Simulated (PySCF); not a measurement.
Molecule: 3-Hydroxypyridine (SMILES C1=CC=C(O)C=N1).

Geometry:
| atom | x (Å) | y (Å) | z (Å) |
| --- | --- | --- | --- |
| O1 | 2.071 | 0.561 | -0.336 |
| C2 | 0.821 | 0.117 | -0.111 |
| C3 | -0.260 | 0.948 | -0.412 |
| C4 | -1.544 | 0.473 | -0.173 |
| C5 | -1.707 | -0.809 | 0.355 |
| N6 | -0.679 | -1.602 | 0.642 |
| C7 | 0.547 | -1.153 | 0.415 |
| H8 | 2.703 | -0.121 | -0.082 |
| H9 | -0.075 | 1.943 | -0.823 |
| H10 | -2.415 | 1.093 | -0.394 |
| H11 | -2.708 | -1.208 | 0.553 |
| H12 | 1.381 | -1.828 | 0.660 |

Geometry PBE0-D3(BJ)/def2-SVP throughout; GIAO in PySCF 2.14.0 with density-fitted response routines, gas phase, one conformer, non-relativistic; equivalent atoms averaged; basis pcSseg-1.

Task: How do the shifts δ (against H2O, TMS, NH3 at the same level) depend on the functional? (a selection of nuclei; ppm; last column core-seconds on shared hosts with different chips, so compare them loosely)

Result: 
```tsv
functional	kind	O1	C2	C4	C3	N6	H11	H12	H10	H8	core-s
LDA	LDA	130.2	161.0	132.0	126.9	378.3	8.33	8.16	7.10	4.09	22
BLYP	GGA	124.1	157.4	127.3	122.2	366.9	8.11	7.95	6.85	3.79	16
OPBE	GGA	117.3	147.6	121.4	116.7	340.3	8.29	8.05	7.08	3.93	29
B3LYP	global hybrid	111.6	159.2	129.7	125.7	372.1	8.20	8.02	7.01	3.79	11
PBE0	global hybrid	108.1	157.4	129.3	125.5	367.0	8.33	8.12	7.16	3.85	13
WP04	global hybrid	101.6	158.3	128.9	126.3	356.4	8.06	7.80	6.86	4.02	19
B97-2	global hybrid	105.7	154.3	126.3	122.6	356.6	8.25	8.05	7.08	3.83	18
CAM-B3LYP	range-separated hybrid	105.1	162.3	133.1	129.4	378.4	8.27	8.09	7.14	3.81	24
LC-wPBE	range-separated hybrid	97.0	162.7	135.2	132.1	371.2	8.40	8.17	7.34	3.89	34
```

Task: Which nucleus among those listed moves most, in ppm?

Result: N6 (pyridine-type ring nitrogen): from 340.3 ppm with OPBE to 378.4 ppm with CAM-B3LYP. The smallest spread is 0.30 ppm, at H8. Proton shifts span only some 12 ppm, so a few tenths of a ppm matter as much there as several ppm in carbon.
